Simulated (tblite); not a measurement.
Species: C7H12BClSi.
SMILES with atom numbers: `[Cl:1][C@@H:2]1[C@@H:3]2[BH:4][CH:5]=[CH:6][C@H:7]1[SiH2:8][CH2:9][CH2:10]2` (hydrogens: H11 on C2; H12 on C3; H13 on B4; H14 on C5; H15 on C6; H16 on C7; H17, H18 on Si8; H19, H20 on C9; H21, H22 on C10)

Computed with GFN2-xTB (tblite), gas phase: L-BFGS steps from a force-field or distance-geometry start until the largest atomic force falls under 0.01 eV/Å.

Step 2: E = -778.2445 eV
```
atom  x, y, z in Å  |  force x, y, z in eV/Å
Cl1    -2.0356    0.8997    2.1834    0.114   0.046  -0.093
C2     -0.6028    0.1245    1.3900   -0.025   0.019  -0.259
C3      0.2555    1.2009    0.7045    0.085  -0.188  -0.123
B4     -0.4763    1.7639   -0.6003    0.315  -0.071  -0.202
C5     -1.5210    0.8629   -1.2653   -0.021   0.125  -0.031
C6     -1.8021   -0.3597   -0.7768   -0.078  -0.006   0.074
C7     -1.1106   -0.9350    0.4122    0.178   0.135  -0.114
Si8     0.4527   -1.8846   -0.1930   -0.072   0.080   0.013
C9      1.6602   -0.5140   -0.6748   -0.141   0.017   0.185
C10     1.6698    0.6250    0.3593   -0.290   0.002   0.001
H11    -0.0618   -0.3368    2.2211    0.006  -0.070  -0.024
H12     0.4238    2.0251    1.4182   -0.007  -0.280  -0.054
H13    -0.1207    2.7770   -1.0917   -0.097  -0.139   0.139
H14    -2.0443    1.1942   -2.1644    0.012  -0.153   0.247
H15    -2.5509   -0.9816   -1.2773    0.310   0.000   0.265
H16    -1.7380   -1.6650    0.9281   -0.177   0.201   0.006
H17     0.1251   -2.7339   -1.3325   -0.048  -0.101  -0.053
H18     1.0019   -2.6634    0.9195   -0.047  -0.070   0.069
H19     1.3707   -0.1300   -1.6550    0.149   0.105   0.058
H20     2.6589   -0.9491   -0.7575    0.011   0.258  -0.095
H21     2.1427    0.2660    1.2812   -0.100  -0.001  -0.063
H22     2.2926    1.4333   -0.0296   -0.077   0.089   0.054
```

Step 3: E = -778.2676 eV
```
atom  x, y, z in Å  |  force x, y, z in eV/Å
Cl1    -2.0327    0.9016    2.1802    0.127   0.042  -0.093
C2     -0.5971    0.1211    1.3817   -0.183   0.131  -0.072
C3      0.2520    1.1975    0.6987    0.226  -0.182  -0.039
B4     -0.4670    1.7556   -0.6077    0.236   0.070  -0.113
C5     -1.5188    0.8687   -1.2625   -0.082  -0.205   0.033
C6     -1.8006   -0.3566   -0.7732   -0.027   0.176  -0.015
C7     -1.1142   -0.9275    0.4110    0.336  -0.117  -0.120
Si8     0.4521   -1.8867   -0.1941   -0.093   0.127   0.052
C9      1.6584   -0.5103   -0.6702   -0.161  -0.093   0.090
C10     1.6648    0.6263    0.3589   -0.219  -0.023   0.023
H11    -0.0641   -0.3375    2.2181    0.050  -0.086  -0.027
H12     0.4243    2.0148    1.4164   -0.036  -0.197  -0.041
H13    -0.1240    2.7734   -1.0872   -0.028  -0.063   0.075
H14    -2.0443    1.1885   -2.1561   -0.070  -0.045   0.068
H15    -2.5421   -0.9837   -1.2691    0.203  -0.022   0.183
H16    -1.7410   -1.6560    0.9263   -0.199   0.150   0.038
H17     0.1237   -2.7365   -1.3333   -0.045  -0.090  -0.048
H18     1.0004   -2.6656    0.9218   -0.067  -0.044   0.035
H19     1.3768   -0.1278   -1.6505    0.067   0.136  -0.020
H20     2.6565   -0.9394   -0.7608    0.086   0.196  -0.045
H21     2.1388    0.2663    1.2773   -0.084  -0.013   0.025
H22     2.2877    1.4330   -0.0263   -0.036   0.152   0.013
```

Task: Estimate the geometry and energy of step 4. (The exact step hangs on the optimiser's Hessian estimate; all steps are aligned on step 3, rigid shifts and turns removed.)

Result: E = -778.2842 eV, largest force 0.379 eV/Å
```
atom  x, y, z in Å  |  force x, y, z in eV/Å
Cl1    -2.0281    0.9040    2.1758    0.104   0.051  -0.089
C2     -0.5950    0.1202    1.3746   -0.191   0.108   0.099
C3      0.2525    1.1920    0.6931    0.181  -0.102   0.010
B4     -0.4556    1.7492   -0.6155    0.088   0.057  -0.011
C5     -1.5181    0.8689   -1.2585   -0.006   0.027  -0.105
C6     -1.7987   -0.3495   -0.7704   -0.053  -0.156   0.073
C7     -1.1126   -0.9239    0.4083    0.304  -0.215  -0.068
Si8     0.4504   -1.8871   -0.1943   -0.077   0.050   0.043
C9      1.6545   -0.5087   -0.6656   -0.075  -0.104  -0.044
C10     1.6582    0.6270    0.3592   -0.013  -0.045   0.010
H11    -0.0654   -0.3393    2.2145    0.054  -0.065  -0.058
H12     0.4241    2.0028    1.4141   -0.040  -0.087  -0.007
H13    -0.1269    2.7700   -1.0825    0.047   0.048  -0.009
H14    -2.0460    1.1834   -2.1488   -0.112   0.021  -0.023
H15    -2.5320   -0.9864   -1.2596    0.101  -0.022   0.106
H16    -1.7466   -1.6454    0.9252   -0.179   0.118   0.034
H17     0.1218   -2.7402   -1.3346   -0.032  -0.053  -0.010
H18     0.9978   -2.6681    0.9241   -0.084  -0.014  -0.002
H19     1.3830   -0.1235   -1.6470   -0.012   0.135  -0.055
H20     2.6559   -0.9277   -0.7642    0.097   0.138   0.009
H21     2.1340    0.2663    1.2745   -0.063  -0.023   0.093
H22     2.2825    1.4352   -0.0233   -0.041   0.132   0.001
```

The energy changes by -0.0166 eV. The first-order estimate −F·Δx gives -0.0253 eV and the mean of the old and new forces, exact on a quadratic surface, -0.0166 eV. The step makes an angle of 48° with the force vector and moves no atom by more than 0.015 Å.

The cost below is that of the whole relaxation. Hardware: an Arm Neoverse V1 with one thread, shared host with 32 logical CPUs at a one-minute load of 28. Cost: 0.54 s wall.
